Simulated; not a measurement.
The numbers below are computed, except where a source is named.
Radius at which the density falls to 0.001 e/bohr^3 (bohr) across the periodic table, ions of charge +3 in their NIST ground configurations, period by period with the f blocks last; some elements are not shown. Code: a radial shooting solver on a logarithmic mesh with Libxc functionals. Model: Dirac Kohn-Sham, PBE, spin-unpolarised, spherical densities, finite nucleus; open shells fill j = l - 1/2 first; Fermi nuclear charge, rms radius of each element as measured or else 0.836 A^(1/3) + 0.57 fm.

B 1.23  C 2.46  N 2.42  O 2.34  F 2.26  Ne 2.18
Mg 2.04  Al 1.98  Si 3.03  P 3.08  S 3.10  Cl 3.05  Ar 2.98
K 2.89  Ca 2.81  Sc 2.73  Ti 2.78  V 2.80  Cr 2.79  Mn 2.77  Fe 2.75  Co 2.72  Ni 2.68  Cu 2.65  Zn 2.62  Ga 2.58  Ge 3.04  As 3.15  Se 3.27  Br 3.28  Kr 3.26
Rb 3.21  Sr 3.15  Zr 3.24  Nb 3.29  Mo 3.29  Tc 3.26  Ru 3.22  Rh 3.18  Pd 3.13  Ag 3.08  Cd 3.03  In 2.98  Sn 3.33  Sb 3.45  Te 3.59  I 3.62  Xe 3.63
Cs 3.60  Ba 3.56  Lu 3.06  Hf 3.27  Ta 3.38  W 3.41  Re 3.41  Os 3.39  Ir 3.37  Pt 3.33  Au 3.29  Hg 3.25  Tl 3.21  Pb 3.39  Bi 3.46  Po 3.61  At 3.66  Rn 3.73
Fr 3.74  Ra 3.73  Lr 3.24  Rf 3.81  Db 3.56  Sg 3.61  Bh 3.61  Hs 3.76
La 3.51  Ce 3.47  Pr 3.43  Nd 3.39  Pm 3.35  Sm 3.32  Eu 3.28  Gd 3.25  Tb 3.22  Dy 3.19  Ho 3.16  Er 3.14  Tm 3.11  Yb 3.09
Ac 3.70  Th 3.68  Pa 3.65  U 3.61  Np 3.57  Pu 3.53  Am 3.49  Cm 3.46  Bk 3.42  Cf 3.39  Es 3.36  Fm 3.33  Md 3.30  No 3.27

Timing: 102 timed runs behind this took 0.03 to 3.8 s of wall time each (median 0.15 s), on one thread (processor not recorded).
